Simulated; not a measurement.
`C[Se][SiH2]O` + `N[SiH](C=O)CCl` → `C[Se][SiH2]Cl` + `N[SiH](C=O)CO`  (redistribution)

Isolated molecules relaxed with PBE0-D4/def2-TZVP; ΔE leaves out vibrations. CCSD(T)/CBS is the MP2 limit (def2-TZVPP, def2-QZVPP) plus CCSD(T) − MP2 in def2-TZVPP, frozen cores. For Se outer-core shells are correlated without core-valence functions, which leaves a few kJ/mol of doubt a bond. Scalar relativity is left out up to krypton. Each species was taken in one conformer, which may not be the lowest.

| species | CCSD(T)/CBS(def2) energy (Eh) |
| --- | --- |
| `C[Se][SiH2]O` | -2806.69023 |
| `N[SiH](C=O)CCl` | -958.46152 |
| `C[Se][SiH2]Cl` | -3190.69652 |
| `N[SiH](C=O)CO` | -574.44113 |

Problem. Work out ΔE.

Solution. ΔE = (-3190.69652) + (-574.44113) − (-2806.69023) − (-958.46152) = 0.01410 Eh = +0.38 eV.

Largest T1 diagnostic among the species: 0.013.

In def2-TZVPP, CCSD(T) changes the Hartree–Fock value by +0.04 eV (the triples alone add +0.01 eV) and MP2 changes it by +0.07 eV.

Wall time of a run on species here: PBE0-D4/def2-TZVP vibrational analysis, 97 s. It ran on 4 threads (processor not recorded). Development build of the program.
